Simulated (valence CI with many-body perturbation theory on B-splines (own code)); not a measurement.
**Sensitivity of CI+MBPT for No LXXXIX**

Computed by relativistic CI+MBPT: four valence electrons over a frozen Dirac-Fock core [Ne], radial functions for each j: 6 s, 6 p, 5 d, 3 f, 1 g, with the one-electron correlation potential Σ1 (screened to all orders), the two-electron term Σ2, the three-electron term Σ3, Breit, model QED; selected single and double excitations, second order for the rest, scaled by the run's own slope (own B-spline code, finite nucleus).

No measured spectrum was set against this ion. As an estimate, large intervals hold to a few tenths of a per cent, small ones and those within an open d or f shell to about a per cent.

The reference run has the lowest level (3s^2 3p1/2^2) J=0 and an ionisation energy of 14953.3 eV. Its largest variational space holds 9961 state functions.

Levels are named by their leading jj configuration (3d3/2^4 stands for four electrons in 3d with j = 3/2), which in mixed levels can hold well under half, so a name can repeat and another be missing.

Changed runs:
A. Breit term on → off
B. correlating orbitals by l 3 3 3 2 1 → 4 4 3 0 0
C. shift of the energy in Σ1 (hartree) 0 → 94.044
D. Davidson iteration limit 60 → 3 (bad on purpose)

Excitation energies of the reference run in cm⁻¹, and shifts in cm⁻¹:

```tsv
Level	Reference	A	B	C	D
(3s^2 3p1/2 3p3/2) J=1	14275900	+164340	-723	+417	0
(3s^2 3p1/2 3p3/2) J=2	14375500	+176016	-59	+417	0
(3s 3p1/2^2 3p3/2) J=2	16639900	+58940	-477	+161	0
(3s 3p1/2^2 3p3/2) J=1	16897300	+79743	+556	+199	0
(3s^2 3p1/2 3d3/2) J=2	16946100	+180478	+1543	+288	0
(3s^2 3p1/2 3d3/2) J=1	17601400	+136615	+3141	+252	0
(3s 3p1/2^2 3d3/2) J=1	19372100	+47858	+1903	+31	0
(3s 3p1/2^2 3d3/2) J=2	19469500	+57435	+2449	+31	0
(3s^2 3p1/2 3d5/2) J=2	20064900	+224184	+1977	+466	0
(3s^2 3p1/2 3d5/2) J=3	20097600	+243787	+2748	+468	0
(3s 3p1/2^2 3d5/2) J=3	22436400	+119624	+2516	+206	0
(3s 3p1/2^2 3d5/2) J=2	22618200	+110801	+3509	+206	0
Ionisation energy (eV)	14953.3	+35.9	-0.21	+0.17	0
```

Run D: The Davidson iterations stopped at their limit.

Cost: 5 timed runs behind this (1 unconverged or failed) lasted 16 to 21 s of wall time each (median 19 s), on one thread of Arm Neoverse N1. The hosts were shared with other jobs, which can slow a run.
